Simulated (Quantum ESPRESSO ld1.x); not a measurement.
Species: U60+. Configuration: [Ar] 3d10 4s2 4p2. All-electron calculation, scalar-relativistic Kohn-Sham, LDA (Slater exchange, Perdew-Zunger correlation), spin-polarised, spherical densities, point nucleus; open shells are filled with parallel spins first. Program: ld1.x of Quantum ESPRESSO 7.5.

Normalised radial functions P(r) = r R(r), r in bohr:

```
   r/bohr * 3d down (the largest magnitude, 2.78, reaches the edge; | marks zero)
0.0008746 *
 0.001112 *
 0.001402 *
 0.001782 *
 0.002266 *
 0.002858 *
 0.003633 *
 0.004581 *
 0.005824 *
 0.007345 *
 0.009337 |*
  0.01187 |*
  0.01497 | *
  0.01903 |   *
    0.024 |      *
  0.03051 |           *
  0.03878 |                  *
  0.04891 |                          *
  0.06218 |                                     *
  0.07841 |                                               *
  0.09968 |                                                      *
   0.1267 |                                                      *
   0.1598 |                                              *
   0.2032 |                               *
   0.2562 |                *
   0.3257 |      *
   0.4107 | *
   0.5222 *
   0.6638 *
   0.8371 *
```

3d down: eigenvalue -6986.8 eV, 0 radial nodes, <r> = 0.134 bohr, 90 % of the charge inside 0.207 bohr.

The run behind this took 0.67 s of wall time on one thread (processor not recorded).
